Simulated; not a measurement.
All-electron atom: Fr3+ in [Hg] 6p4 (the NIST ground configuration).

Method: scalar-relativistic Kohn-Sham, AM05, spin-polarised, spherical densities, finite nucleus; open shells are filled with parallel spins first (spin-orbit coupling, left out, can overturn this in heavy ions); Fermi nuclear charge, rms radius 5.6951 fm; computed with a radial shooting solver on a logarithmic mesh with Libxc functionals.

Energy parts (eV):
part                       energy
total                  -659451.27
kinetic                 758378.68
electron-nucleus      -1653791.30
Hartree                 247255.81
exchange-correlation    -11294.46

Orbitals (lengths in bohr, moments of r in powers of bohr):
orbital,occ.,eigenvalue (eV),<1/r>
1s up,1,-101265.1,111.3
1s down,1,-101265.1,111.3
2s up,1,-18552.22,26.19
2s down,1,-18552.19,26.19
2p up,3,-15699.47,22.50
2p down,3,-15699.42,22.50
3s up,1,-4597.437,9.690
3s down,1,-4597.397,9.690
3p up,3,-3793.066,8.635
3p down,3,-3793.021,8.635
3d up,5,-3032.011,8.063
3d down,5,-3031.970,8.063
4s up,1,-1132.770,4.207
4s down,1,-1132.708,4.207
4p up,3,-869.3054,3.746
4p down,3,-869.2387,3.746
4d up,5,-583.2606,3.380
4d down,5,-583.1865,3.380
4f up,7,-272.5245,3.019
4f down,7,-272.4447,3.020
5s up,1,-249.5708,1.844
5s down,1,-249.4116,1.844
5p up,3,-171.4666,1.591
5p down,3,-171.3047,1.592
5d up,5,-85.4900,1.275
5d down,5,-85.1738,1.280
6s up,1,-55.3379,0.7599
6s down,1,-53.9075,0.7663
6p up,3,-37.5719,0.6183
6p down,1,-35.9412,0.6179

The highest occupied level is 6p down at -35.941 eV. The density falls to 0.001 e/bohr^3 at r = 3.75 bohr.

Run on one thread of a shared host, so times are rough (Arm Neoverse V1): 0.32 s of CPU time, 0.32 s wall, 15 iterations on 2259 mesh points.
